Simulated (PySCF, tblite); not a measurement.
Isomers of C6H10N2Si, one GFN2-xTB conformer each. Single-point energies are computed at PBE0/pcSseg-1 (PySCF, gas phase, no added dispersion term), electronic only.

| SMILES | GFN2-xTB relative energy (kcal/mol) |
| --- | --- |
| N#C[SiH2][C@@H]1CC=NCC1 | 30.5 |
| C#C[C@@H](C#N)CCN[SiH3] | 45.4 |
| CN[C@@H]1C=C[C@@H](C#N)[SiH2]1 | 40.9 |
| N#CC[SiH2]N[C@@H]1[C@@H]2C[C@@H]21 | 48.5 |
| C#C[C@H](C#N)C[SiH2]NC | 52.3 |
| CCc1nnccc1[SiH3] | 13.0 |
| CCC#C[Si@@H](N)CC#N | 43.7 |
| [SiH3]NNc1ccccc1 | 0.0 |
| CN[C@@H]1[SiH2][C@@]12C[C@H]2C#N | 69.0 |

Conformers: `[N:1]#[C:2][SiH2:3][C@@H:4]1[CH2:5][CH:6]=[N:7][CH2:8][CH2:9]1` with C2–Si3–C4–C5 -68°, Si3–C4–C5–C6 -76°, C4–C5–C6–N7 -19°, C6–N7–C8–C9 -11°, N7–C8–C9–C4 42°; `[CH:1]#[C:2][C@@H:3]([C:4]#[N:5])[CH2:6][CH2:7][NH:8][SiH3:9]` with C2–C3–C6–C7 179°, C3–C6–C7–N8 -58°, C6–C7–N8–Si9 -70°; `[CH3:1][NH:2][C@@H:3]1[CH:4]=[CH:5][C@@H:6]([C:7]#[N:8])[SiH2:9]1` with C1–N2–C3–C4 53°; `[N:1]#[C:2][CH2:3][SiH2:4][NH:5][C@@H:6]1[C@@H:7]2[CH2:8][C@H:9]12` with C2–C3–Si4–N5 -175°, C3–Si4–N5–C6 180°, Si4–N5–C6–C7 -54°; `[CH:1]#[C:2][C@H:3]([C:4]#[N:5])[CH2:6][SiH2:7][NH:8][CH3:9]` with C2–C3–C6–Si7 64°, C3–C6–Si7–N8 82°, C6–Si7–N8–C9 175°; `[CH3:1][CH2:2][c:3]1[n:4][n:5][cH:6][cH:7][c:8]1[SiH3:9]` with C1–C2–C3–N4 -87°; `[CH3:1][CH2:2][C:3]#[C:4][Si@@H:5]([NH2:6])[CH2:7][C:8]#[N:9]` with C4–Si5–N6–H 159° and -59°, C4–Si5–C7–C8 -167°; `[SiH3:1][NH:2][NH:3][c:4]1[cH:5][cH:6][cH:7][cH:8][cH:9]1` with Si1–N2–N3–C4 -65°, N2–N3–C4–C5 -27°; `[CH3:1][NH:2][C@@H:3]1[SiH2:4][C@@:5]12[CH2:6][C@H:7]2[C:8]#[N:9]` with C1–N2–C3–Si4 -78°.

What does PBE0/pcSseg-1 give for the same structures?

```csv
SMILES,PBE0/pcSseg-1 E (Eh),PBE0/pcSseg-1 (kcal/mol),GFN2-xTB (kcal/mol),point group
CCC#C[Si@@H](N)CC#N,-633.04467,0.0,43.7,C1
[SiH3]NNc1ccccc1,-633.04411,0.3,0.0,C1
N#C[SiH2][C@@H]1CC=NCC1,-633.04317,0.9,30.5,C1
CCc1nnccc1[SiH3],-633.02568,11.9,13.0,C1
CN[C@@H]1C=C[C@@H](C#N)[SiH2]1,-633.01631,17.8,40.9,C1
N#CC[SiH2]N[C@@H]1[C@@H]2C[C@@H]21,-632.99741,29.7,48.5,C1
C#C[C@H](C#N)C[SiH2]NC,-632.98353,38.4,52.3,C1
C#C[C@@H](C#N)CCN[SiH3],-632.97525,43.6,45.4,C1
CN[C@@H]1[SiH2][C@@]12C[C@H]2C#N,-632.96102,52.5,69.0,C1
```

GFN2-xTB puts [SiH3]NNc1ccccc1 lowest instead; measured from each level's own lowest isomer, the values differ by up to 43.7 kcal/mol (CCC#C[Si@@H](N)CC#N: 43.7 against 0.0). As drawn, the lowest has a C≡C bond, which the highest lacks; the highest has a three-membered ring, which the lowest lacks. Neighbours under 2.5 kcal/mol apart (CCC#C[Si@@H](N)CC#N and [SiH3]NNc1ccccc1; [SiH3]NNc1ccccc1 and N#C[SiH2][C@@H]1CC=NCC1) can change places with a better method, another conformer or zero-point energy.

Which frontier levels, dipoles and rotational constants go with these structures?

```json
{"SMILES": "CCC#C[Si@@H](N)CC#N", "HOMO (eV, PBE0/pcSseg-1)": "-7.63", "LUMO (eV)": "-0.18", "dipole (D)": "5.10", "A, B, C (MHz)": "3870, 486.5, 456.1"}
{"SMILES": "[SiH3]NNc1ccccc1", "HOMO (eV, PBE0/pcSseg-1)": "-5.94", "LUMO (eV)": "-0.09", "dipole (D)": "0.74", "A, B, C (MHz)": "3198, 793.3, 715.9"}
{"SMILES": "N#C[SiH2][C@@H]1CC=NCC1", "HOMO (eV, PBE0/pcSseg-1)": "-7.07", "LUMO (eV)": "-0.51", "dipole (D)": "3.38", "A, B, C (MHz)": "2774, 885.5, 807.9"}
{"SMILES": "CCc1nnccc1[SiH3]", "HOMO (eV, PBE0/pcSseg-1)": "-6.55", "LUMO (eV)": "-1.57", "dipole (D)": "3.66", "A, B, C (MHz)": "1719, 1355, 817.4"}
{"SMILES": "CN[C@@H]1C=C[C@@H](C#N)[SiH2]1", "HOMO (eV, PBE0/pcSseg-1)": "-6.68", "LUMO (eV)": "-0.27", "dipole (D)": "4.82", "A, B, C (MHz)": "3096, 885.1, 799.0"}
{"SMILES": "N#CC[SiH2]N[C@@H]1[C@@H]2C[C@@H]21", "HOMO (eV, PBE0/pcSseg-1)": "-7.21", "LUMO (eV)": "0.62", "dipole (D)": "5.65", "A, B, C (MHz)": "4738, 571.1, 559.2"}
{"SMILES": "C#C[C@H](C#N)C[SiH2]NC", "HOMO (eV, PBE0/pcSseg-1)": "-6.68", "LUMO (eV)": "0.10", "dipole (D)": "2.57", "A, B, C (MHz)": "2019, 907.9, 760.3"}
{"SMILES": "C#C[C@@H](C#N)CCN[SiH3]", "HOMO (eV, PBE0/pcSseg-1)": "-7.16", "LUMO (eV)": "0.11", "dipole (D)": "3.11", "A, B, C (MHz)": "2121, 745.6, 617.4"}
{"SMILES": "CN[C@@H]1[SiH2][C@@]12C[C@H]2C#N", "HOMO (eV, PBE0/pcSseg-1)": "-5.96", "LUMO (eV)": "-0.25", "dipole (D)": "4.34", "A, B, C (MHz)": "1713, 1226, 806.3"}
```

What happens when harmonic zero-point energies from GFN2-xTB frequencies are added?

```json
{"SMILES": "CCC#C[Si@@H](N)CC#N", "ZPE (kcal/mol)": "90.5", "electronic (kcal/mol)": "0.0", "with ZPE (kcal/mol)": "0.2"}
{"SMILES": "[SiH3]NNc1ccccc1", "ZPE (kcal/mol)": "90.0", "electronic (kcal/mol)": "0.3", "with ZPE (kcal/mol)": "0.0"}
{"SMILES": "N#C[SiH2][C@@H]1CC=NCC1", "ZPE (kcal/mol)": "91.9", "electronic (kcal/mol)": "0.9", "with ZPE (kcal/mol)": "2.5"}
{"SMILES": "CCc1nnccc1[SiH3]", "ZPE (kcal/mol)": "89.9", "electronic (kcal/mol)": "11.9", "with ZPE (kcal/mol)": "11.5"}
{"SMILES": "CN[C@@H]1C=C[C@@H](C#N)[SiH2]1", "ZPE (kcal/mol)": "91.1", "electronic (kcal/mol)": "17.8", "with ZPE (kcal/mol)": "18.6"}
{"SMILES": "N#CC[SiH2]N[C@@H]1[C@@H]2C[C@@H]21", "ZPE (kcal/mol)": "90.0", "electronic (kcal/mol)": "29.7", "with ZPE (kcal/mol)": "29.4"}
{"SMILES": "C#C[C@H](C#N)C[SiH2]NC", "ZPE (kcal/mol)": "89.2", "electronic (kcal/mol)": "38.4", "with ZPE (kcal/mol)": "37.2"}
{"SMILES": "C#C[C@@H](C#N)CCN[SiH3]", "ZPE (kcal/mol)": "88.1", "electronic (kcal/mol)": "43.6", "with ZPE (kcal/mol)": "41.3"}
{"SMILES": "CN[C@@H]1[SiH2][C@@]12C[C@H]2C#N", "ZPE (kcal/mol)": "90.8", "electronic (kcal/mol)": "52.5", "with ZPE (kcal/mol)": "52.9"}
```

The zero-point energies span 3.8 kcal/mol. [SiH3]NNc1ccccc1 becomes the lowest.

As an exercise, what shares would exp(−E/RT) give at 500 K from these electronic energies alone (no entropy, no degeneracies)?

RT = 0.994 kcal/mol: CCC#C[Si@@H](N)CC#N 47.9 %, [SiH3]NNc1ccccc1 33.7 %, N#C[SiH2][C@@H]1CC=NCC1 18.5 %, CCc1nnccc1[SiH3] under 0.1 %, CN[C@@H]1C=C[C@@H](C#N)[SiH2]1 under 0.1 %, N#CC[SiH2]N[C@@H]1[C@@H]2C[C@@H]21 under 0.1 %, C#C[C@H](C#N)C[SiH2]NC under 0.1 %, C#C[C@@H](C#N)CCN[SiH3] under 0.1 %, CN[C@@H]1[SiH2][C@@]12C[C@H]2C#N under 0.1 %.

Wall time of the runs with 19 atoms in the input: PBE0/pcSseg-1 NMR shielding in PySCF (9 runs), 31 to 87 s each. They ran on one thread of various Arm Neoverse and Intel Xeon processors. The hosts were shared with other jobs, which can slow a run.
